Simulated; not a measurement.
Reactions of C₂H₄SiZn, SMILES `[ZnH][C]1=C[SiH2]1`.

Computed with an electronic-structure code on PBE0-D4/def2-TZVP structures; ΔE is electronic, products minus reactants. CBS: MP2 limit from def2 TZ/QZ plus the TZ coupled-cluster correction, frozen cores. This one scheme is used for every species. DFT in def2-TZVPP. Scalar relativity is left out up to krypton. Each species was taken in one conformer, which may not be the lowest.

```
                                                                    reaction  B2PLYP (kJ/mol)  MP2/CBS(def2) (kJ/mol)
`[ZnH][C]1=C[SiH2]1` + `C#CB[SiH2]C` → `C#C[BH][ZnH]` + `C[SiH2]C1=C[SiH2]1`               -4                      -3
                      `[ZnH][C]1=C[SiH2]1` + NH₃ → `NC1=C[SiH2]1` + `[ZnH2]`               43                      59
          `[ZnH][C]1=C[SiH2]1` + `CC(N)F` → `C[CH](F)[ZnH]` + `NC1=C[SiH2]1`               61                      68
         `[ZnH][C]1=C[SiH2]1` + `O[SiH3]` → `[SiH3][O][ZnH]` + `C1=C[SiH2]1`              -61                     -58
     `[ZnH][C]1=C[SiH2]1` + `CCC(=O)CC` → `CC[C](=O)[ZnH]` + `CCC1=C[SiH2]1`               53                      58
```

Question: Give the CCSD(T)/CBS values in the same order. (Best estimate.)

Answer: the program gave: -3, 55, 68, -61, 55 kJ/mol.

Largest T1 diagnostic: 0.016, for `CC[C](=O)[ZnH]`.

Wall times of runs on species here: CCSD(T)/def2-TZVPP single point (9 runs), 1.6 s to 3.3 min each. They ran on 2 to 4 threads of various AMD EPYC, Arm Neoverse and Intel Xeon processors (where recorded), plus one NVIDIA H100 GPU for one of the runs. Some shared hosts and GPUs; development build.
